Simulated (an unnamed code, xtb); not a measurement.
One start relaxed at several levels (xtb for GFN2-xTB, else the unnamed code in def2-TZVP; the unnamed code runs restricted): C2H8Ge2 (intended: SMILES [GeH3]/[CH]=[CH]/[GeH3]), torsions set: H5-Ge1-C2-C3 = -60 deg, C2-C3-Ge4-H10 = 0 deg.

```xyz
12

Ge    -0.3017     2.2145    -0.6744
C     -0.2427     0.5516     0.2890
C      0.2401    -0.5494    -0.2885
Ge     0.3010    -2.2149     0.6716
H      1.1353     2.6174    -1.0925
H     -1.1830     2.0471    -1.9383
H     -0.9031     3.3150     0.2365
H     -0.6089     0.5246     1.3104
H      0.6059    -0.5208    -1.3100
H     -0.2709    -2.0062     2.0970
H      1.7708    -2.6964     0.7700
H     -0.5427    -3.2827    -0.0710
```
Charge 0, spin multiplicity 1.

The start has about Cs symmetry, which a relaxation tends to keep; saddle points are then followed down their imaginary modes, and whether a run stops on one can hang on numerical noise. Bonds are judged by distance (1.2 times the sum of covalent radii, 1.32 for bridging hydrogen, 1.5 where pieces are held stiffly; atoms across a flat four-ring of two O, N, S or halogen bridges, and doubly bridged s-block atoms, are not joined).

```tsv
level	first stationary point	lowering from it (kcal/mol)	final structure	point group	C–C bonds (Å)	C–Ge bonds (Å)	C–H bonds (Å)	lowest mode (cm⁻¹)	rough cost (core-s, shared machine)
GFN2-xTB	first-order saddle, 94i cm⁻¹	0.7	same bonds	C2h	1.328	1.945	1.085	77	-
PBE	first-order saddle, 111i cm⁻¹	1.0	same bonds	C2h	1.341	1.958	1.097	92	900
PBE0	minimum	0.0	same bonds	C2h	1.332	1.945	1.090	94	1000
```
